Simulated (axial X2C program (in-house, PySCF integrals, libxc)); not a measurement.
## Basis sets for TiAt⁺

Calculated with an in-house relativistic program for diatomic molecules, spin-free (one-electron X2C) or two-component (2c: spin–orbit coupling with atomic mean-field Coulomb and Gaunt terms, which also bring small scalar terms), in Dyall basis sets with cores contracted in-house; open shells are unrestricted.

Fragments: At + Ti+.

| Hamiltonian | level | Dyall basis | state | Re (Å) | ωe (cm⁻¹) | De (eV) |
| --- | --- | --- | --- | --- | --- | --- |
| spin-free | HF | At v2z, Ti v2z | M_S = 1, Λ = 2 | 2.690 | 257.4 | 1.42 |
| spin-free | PBE0 | At v2z, Ti v2z | M_S = 1, Λ = 2 | 2.576 | 281.1 | 2.99 |
| 2c | PBE0 | At v2z, Ti v2z | Ω = 1 | 2.605 | 261.5 | n/a |

In the other basis sets:

| Hamiltonian | level | Dyall basis | state | Re (Å) | ωe (cm⁻¹) | De (eV) |
| --- | --- | --- | --- | --- | --- | --- |
| spin-free | HF | At cv3z, Ti cv3z | M_S = 1, Λ = 2 | 2.686 | 256.8 | 1.39 |
| spin-free | PBE0 | At cv3z, Ti cv3z | M_S = 1, Λ = 2 | 2.567 | 281.3 | 2.98 |
| 2c | PBE0 | At cv3z, Ti cv3z | Ω = 1 | 2.594 | 261.9 | n/a |

**Question.** How far does the basis move Re and ωe?

**Answer.** HF spin-free, At v2z, Ti v2z to At cv3z, Ti cv3z: ΔRe -0.004 Å, Δωe -0.6 cm⁻¹; PBE0 spin-free, At v2z, Ti v2z to At cv3z, Ti cv3z: ΔRe -0.009 Å, Δωe 0.2 cm⁻¹; PBE0 2c, At v2z, Ti v2z to At cv3z, Ti cv3z: ΔRe -0.011 Å, Δωe 0.4 cm⁻¹.

Each entry is the lowest single determinant of a limited PBE0 search at one distance. De goes to single-determinant-based atoms at the same level (for ions the charge split of lowest energy) and is withheld (n/a) where an atom does not fit its ground term or J level. Main or longest-lived isotopes. One determinant is a doubtful description, or other states lie close, for TiAt⁺; these need not be ground states, and all values refer to the states named. With several unpaired electrons the Ω given is that of one determinant, not necessarily of the lowest component. The functionals have no current term, which raises determinants with orbital currents.

Run times: 6 timed runs behind this (inputs of 2 atoms) needed 5.4 to 22 s of wall time each (median 10 s), on one thread of Arm Neoverse N1 (where recorded). Some hosts were shared, so the times are rough.
